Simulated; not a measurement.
Nudged elastic band run: GeH₅NOSe

Input:

```yaml
crystal:
  periodic: [false, false, false]
  atoms:
    - { symbol: "N", position_ang: [-0.54703, 1.119951, 0.756314] }
    - { symbol: Ge, position_ang: [0.288949, 0.02417, -0.428317] }
    - { symbol: O, position_ang: [1.580353, -0.637716, 0.600521] }
    - { symbol: Se, position_ang: [-1.284288, -1.554671, -1.181886] }
    - { symbol: H, position_ang: [0.082589, 1.739835, 1.263914] }
    - { symbol: H, position_ang: [-1.325016, 1.655358, 0.378679] }
    - { symbol: H, position_ang: [0.907491, 0.616749, -1.715501] }
    - { symbol: H, position_ang: [2.155143, -1.246417, 0.117928] }
    - { symbol: H, position_ang: [-1.769692, -1.763459, 0.191346] }
basis:
  gaussian: { orbitals: def2-SVP }
hamiltonian:
  xc: r2scan
  dispersion: d4
neb:
  order_check: false
  images: 6
  f_tol: 0.05
  max_iterations: 60
  climbing: false
  final_atoms:
    - { symbol: "N", position_ang: [-0.27191195, 1.47434555, 0.57919628] }
    - { symbol: Ge, position_ang: [0.32248877, 0.13695558, -0.49729012] }
    - { symbol: O, position_ang: [1.63157689, -0.55268319, 0.48793725] }
    - { symbol: Se, position_ang: [-1.18698978, -1.6105369, -1.07819336] }
    - { symbol: H, position_ang: [-0.42291339, 1.17883493, 1.54267776] }
    - { symbol: H, position_ang: [-1.10071599, 1.96379478, 0.24758354] }
    - { symbol: H, position_ang: [0.77787878, 0.71414018, -1.84581221] }
    - { symbol: H, position_ang: [1.82652818, -1.45872522, 0.21201935] }
    - { symbol: H, position_ang: [-1.48744251, -1.89232572, 0.33487951] }
  initial_path:
    images:
      - { positions_ang: [[-0.54703, 1.119951, 0.756314], [0.288949, 0.02417, -0.428317], [1.580353, -0.637716, 0.600521], [-1.284288, -1.554671, -1.181886], [0.082589, 1.739835, 1.263914], [-1.325016, 1.655358, 0.378679], [0.907491, 0.616749, -1.715501], [2.155143, -1.246417, 0.117928], [-1.769692, -1.763459, 0.191346]] }
      - { positions_ang: [[-0.53248519, 1.18482658, 0.71560451], [0.29556614, 0.03869883, -0.42257629], [1.55824311, -0.66843278, 0.59865142], [-1.25909329, -1.5346889, -1.17643163], [0.10478848, 1.75502682, 1.26687082], [-1.39712624, 1.59429498, 0.37380989], [0.94576628, 0.65026537, -1.68877144], [2.10685623, -1.29106313, 0.0843046], [-1.73401652, -1.77512778, 0.23153613]] }
      - { positions_ang: [[-0.51794038, 1.24970217, 0.67489502], [0.30218328, 0.05322765, -0.41683559], [1.53613322, -0.69914956, 0.59678184], [-1.23389858, -1.5147068, -1.17097726], [0.12698797, 1.77021864, 1.26982764], [-1.46923648, 1.53323197, 0.36894077], [0.98404156, 0.68378175, -1.66204188], [2.05856946, -1.33570925, 0.0506812], [-1.69834105, -1.78679656, 0.27172627]] }
      - { positions_ang: [[-0.50339556, 1.31457775, 0.63418552], [0.30880042, 0.06775648, -0.41109488], [1.51402332, -0.72986633, 0.59491227], [-1.20870387, -1.4947247, -1.16552289], [0.14918745, 1.78541046, 1.27278446], [-1.54134672, 1.47216895, 0.36407166], [1.02231684, 0.71729812, -1.63531232], [2.01028269, -1.38035538, 0.0170578], [-1.66266557, -1.79846534, 0.3119164]] }
      - { positions_ang: [[-0.46409299, 1.36520554, 0.60888299], [0.31359181, 0.0838687, -0.42094819], [1.52134102, -0.71771879, 0.57882887], [-1.19480412, -1.50270554, -1.15070966], [0.07697283, 1.70526759, 1.31260785], [-1.50930386, 1.51623135, 0.34534374], [1.00380081, 0.73121115, -1.65392821], [1.96333771, -1.41068513, 0.03049942], [-1.62234422, -1.81687487, 0.33242119]] }
      - { positions_ang: [[-0.40003264, 1.40158555, 0.59898742], [0.31655747, 0.10156433, -0.4463955], [1.55808631, -0.66270692, 0.54853166], [-1.19219934, -1.53864933, -1.12653756], [-0.08965591, 1.52979004, 1.38929782], [-1.3731079, 1.66541916, 0.312757], [0.92849347, 0.72552083, -1.71788954], [1.91773454, -1.42669849, 0.09100606], [-1.57737698, -1.84202516, 0.33324063]] }
      - { positions_ang: [[-0.3359723, 1.43796555, 0.58909185], [0.31952312, 0.11925996, -0.47184281], [1.5948316, -0.60769506, 0.51823445], [-1.18959456, -1.57459312, -1.10236546], [-0.25628465, 1.35431249, 1.46598779], [-1.23691194, 1.81460697, 0.28017027], [0.85318612, 0.7198305, -1.78185087], [1.87213136, -1.44271186, 0.1515127], [-1.53240974, -1.86717544, 0.33406007]] }
      - { positions_ang: [[-0.27191195, 1.47434555, 0.57919628], [0.32248877, 0.13695558, -0.49729012], [1.63157689, -0.55268319, 0.48793725], [-1.18698978, -1.6105369, -1.07819336], [-0.42291339, 1.17883493, 1.54267776], [-1.10071599, 1.96379478, 0.24758354], [0.77787878, 0.71414018, -1.84581221], [1.82652818, -1.45872522, 0.21201935], [-1.48744251, -1.89232572, 0.33487951]] }
```

Command:

```bash
$ dft run input.yaml --threads 2 --pin off --max-ram 3072MiB --backend cpu --events-out ev --progress --plain --runs-dir out
```

Output, in part (warnings, iteration lines, the closing report on the highest movable image, with atoms numbered from 0):

```
NEB end point (image 0): max|allowed force component| = 1.115e-2 eV/Å (the criterion of neb.relax_end_points is 1.000e-2)
NEB end point (image 7): max|allowed force component| = 1.158e-2 eV/Å (the criterion of neb.relax_end_points is 1.000e-2)
NEB iter   1: max|band force component| = 1.224e1 eV/Å  barrier→ = 0.9805 eV  barrier← = 1.0161 eV  Δτ_max = 0.1751 Å  (236 SCF iters)
NEB iter   2: max|band force component| = 1.778e0 eV/Å  barrier→ = 0.1548 eV  barrier← = 0.1904 eV  Δτ_max = 0.1966 Å  (188 SCF iters)
NEB iter   3: max|band force component| = 1.618e0 eV/Å  barrier→ = 0.1386 eV  barrier← = 0.1742 eV  Δτ_max = 0.1953 Å  (193 SCF iters)
NEB iter   4: max|band force component| = 1.176e0 eV/Å  barrier→ = 0.0583 eV  barrier← = 0.0938 eV  Δτ_max = 0.0737 Å  (184 SCF iters)
NEB iter   5: max|band force component| = 3.000e-1 eV/Å  barrier→ = 0.0425 eV  barrier← = 0.0781 eV  Δτ_max = 0.0407 Å  (176 SCF iters)
NEB iter   6: max|band force component| = 1.696e-1 eV/Å  barrier→ = 0.0397 eV  barrier← = 0.0753 eV  Δτ_max = 0.1028 Å  (179 SCF iters)
NEB iter   7: max|band force component| = 1.272e-1 eV/Å  barrier→ = 0.0360 eV  barrier← = 0.0716 eV  Δτ_max = 0.0337 Å  (177 SCF iters)
NEB iter   8: max|band force component| = 6.537e-2 eV/Å  barrier→ = 0.0345 eV  barrier← = 0.0701 eV  Δτ_max = 0.0674 Å  (182 SCF iters)
NEB iter   9: max|band force component| = 6.066e-2 eV/Å  barrier→ = 0.0271 eV  barrier← = 0.0627 eV  Δτ_max = 0.0474 Å  (178 SCF iters)
NEB iter  10: max|band force component| = 7.426e-2 eV/Å  barrier→ = 0.0238 eV  barrier← = 0.0594 eV  Δτ_max = 0.0237 Å  (170 SCF iters)
NEB iter  11: max|band force component| = 1.106e-1 eV/Å  barrier→ = 0.0273 eV  barrier← = 0.0628 eV  Δτ_max = 0.0119 Å  (174 SCF iters)
NEB iter  12: max|band force component| = 3.238e-2 eV/Å  barrier→ = 0.0251 eV  barrier← = 0.0606 eV  Δτ_max = 0.0000 Å  (355 SCF iters)
Total energy: -125468.13296894 eV, -4610.8688412534 hartree
Atom 0 at    -0.501900     1.181842     0.657551 Å, force    -0.046512    -0.099841     0.052678 eV/Å
Atom 1 at     0.300391     0.029912    -0.467856 Å, force     0.009732     0.009873     0.026471 eV/Å
Atom 2 at     1.579465    -0.600830     0.597031 Å, force     0.000910    -0.013972    -0.007659 eV/Å
Atom 3 at    -1.290751    -1.560052    -1.172604 Å, force     0.002661    -0.008543    -0.025426 eV/Å
Atom 4 at     0.044487     1.635800     1.380644 Å, force     0.024426     0.056645    -0.032821 eV/Å
Atom 5 at    -1.362904     1.657031     0.420432 Å, force     0.015663     0.044743    -0.023115 eV/Å
Atom 6 at     0.934716     0.556882    -1.774987 Å, force    -0.020394     0.006989     0.007918 eV/Å
Atom 7 at     2.163081    -1.218518     0.137455 Å, force     0.007259    -0.001847     0.001236 eV/Å
Atom 8 at    -1.778086    -1.728267     0.205333 Å, force     0.006253     0.005954     0.000718 eV/Å
Dipole moment:     0.075729     0.241514     0.007683 e Å
```

It converged. No image climbed, so the highest image needn't sit at the top of the path.

Final band (atoms are numbered from 1 in the order of the input):

```tsv
image	path coordinate (Å)	energy (kJ/mol)	height of N1 over the plane of its neighbours (Å)
0	0.00	0.0	0.32
1	0.24	2.4	0.13
2	0.48	1.9	-0.13
3	0.73	-1.9	-0.34
4	0.97	-2.3	-0.35
5	1.21	-2.7	-0.35
6	1.45	-3.2	-0.34
7	1.69	-3.4	-0.33
```

The run took 2.6 min on 2 threads of Intel(R) Xeon(R) 6975P-C (Granite Rapids), on a shared host, peak memory 0.22 GiB.
